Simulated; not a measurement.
Mean bond length (Å) of eight silicon and germanium compounds: PBE-D3(BJ) beside B3LYP-D3(BJ), computed with an electronic-structure code for isolated molecules in the bases named; differences from unrounded values. The eight are the first of their class met in an unordered collection, after screening for sound electronic states; none was chosen by its value. Each level has its own optimised geometry.

```json
[
 {"molecule": "CH5ClFNSi, SMILES [Si@@H](F)(Cl)CN", "basis": "def2-SVP", "B3LYP-D3(BJ)": "1.419"},
 {"molecule": "CH8ClFSi3, SMILES C[Si@H](Cl)[Si@@H](F)[SiH3]", "basis": "def2-SVP", "B3LYP-D3(BJ)": "1.622"},
 {"molecule": "CH10FNSi3, SMILES C[Si@@H]([SiH2]F)N[SiH3]", "basis": "def2-SVP", "B3LYP-D3(BJ)": "1.511"},
 {"molecule": "C₂H₈F₂Si₂, SMILES FC(F)C[SiH2][SiH3]", "basis": "def2-SVP", "B3LYP-D3(BJ)": "1.482"},
 {"molecule": "C₂H₁₂OSi₃, SMILES [Si@H](C[SiH3])(OC)[SiH3]", "basis": "def2-SVP", "B3LYP-D3(BJ)": "1.482"},
 {"molecule": "Si(H)2(OMe)(PH2) (CH7OPSi), SMILES CO[SiH2]P", "basis": "def2-SVP", "B3LYP-D3(BJ)": "1.451"},
 {"molecule": "C2H5ClOSi, SMILES C=CO[SiH2]Cl", "basis": "def2-SVP", "B3LYP-D3(BJ)": "1.408"},
 {"molecule": "C2H6N2OSi, SMILES CN[SiH2]N=C=O", "basis": "def2-SVP", "B3LYP-D3(BJ)": "1.326"}
]
```

Estimate the PBE-D3(BJ) values and say how PBE-D3(BJ) differs from B3LYP-D3(BJ) over the set. (The exact figures need the calculation; the answer reports its results.)


```csv
molecule,PBE-D3(BJ),difference
"CH5ClFNSi, SMILES [Si@@H](F)(Cl)CN",1.428,0.009
"CH8ClFSi3, SMILES C[Si@H](Cl)[Si@@H](F)[SiH3]",1.631,0.009
"CH10FNSi3, SMILES C[Si@@H]([SiH2]F)N[SiH3]",1.521,0.010
"C₂H₈F₂Si₂, SMILES FC(F)C[SiH2][SiH3]",1.492,0.009
"C₂H₁₂OSi₃, SMILES [Si@H](C[SiH3])(OC)[SiH3]",1.492,0.010
"Si(H)2(OMe)(PH2) (CH7OPSi), SMILES CO[SiH2]P",1.461,0.010
"C2H5ClOSi, SMILES C=CO[SiH2]Cl",1.418,0.010
"C2H6N2OSi, SMILES CN[SiH2]N=C=O",1.334,0.009
```
PBE-D3(BJ) lies below B3LYP-D3(BJ) in 0 and above it in 8 of the eight; the mean signed difference is 0.009 and the largest 0.010 Å.
